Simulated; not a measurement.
Bi+, configuration [Hg] 6p2.

Method: scalar-relativistic Kohn-Sham, r2SCAN, spin-unpolarised, spherical densities, finite nucleus; meta-GGA in the generalised Kohn-Sham scheme; Fermi nuclear charge, rms radius 5.5211 fm; computed with a radial shooting solver on a logarithmic mesh with Libxc functionals.

Energy parts (Ry):
total: -43053.0138
kinetic: 48799.7283
electron-nucleus: -107539.0353
Hartree: 16476.0635
exchange-correlation: -789.7702

Orbitals (lengths in bohr, moments of r in powers of bohr; <r^-3> diverges for s and p1/2; r(90%) holds 90 % of the orbital's charge):
orbital,occ.,eigenvalue (Ry),<r^-3>,<r^4>,r(90%),<1/r>
1s,2,-6668.970,-,3.333e-07,0.0290,103.2
2s,2,-1201.036,-,0.00004783,0.103,24.27
2p,6,-1027.578,31040,0.00004003,0.0989,21.22
3s,2,-291.2768,-,0.001707,0.252,9.004
3p,6,-241.5096,7253,0.001919,0.260,8.118
3d,10,-191.3443,870.8,0.001477,0.244,7.601
4s,2,-67.85766,-,0.03694,0.540,3.875
4p,6,-51.48280,1792,0.04966,0.582,3.482
4d,10,-32.64729,191.3,0.06642,0.628,3.131
5s,2,-12.41717,-,0.8698,1.19,1.636
4f,14,-11.94707,39.28,0.1043,0.697,2.744
5p,6,-7.82604,339.0,1.530,1.37,1.405
5d,10,-2.64764,24.35,5.186,1.85,1.067
6s,2,-1.65810,-,40.15,3.11,0.6017
6p,2,-0.84521,32.30,120.4,4.10,0.4540

The highest occupied level is 6p at -11.500 eV. For comparison, the ionisation energy in NIST's Atomic Spectra Database is 16.703 eV (measured). In exact Kohn-Sham theory the highest level is minus the ionisation energy, but local and semilocal functionals leave it too shallow, through self-interaction and a potential that decays too fast; potentials with the right tail come closer. The electron density at the nucleus is 3.212e+06 e/bohr^3 (large components only). The density falls to 0.001 e/bohr^3 at r = 4.33 bohr.

Beside tabulated values, note that spin-unpolarised runs miss the spin-polarisation part of the exchange energy of open shells, and scalar-relativistic runs lack spin-orbit coupling.

Time and hardware: the run behind this took 0.15 s of wall time on one thread (processor not recorded).
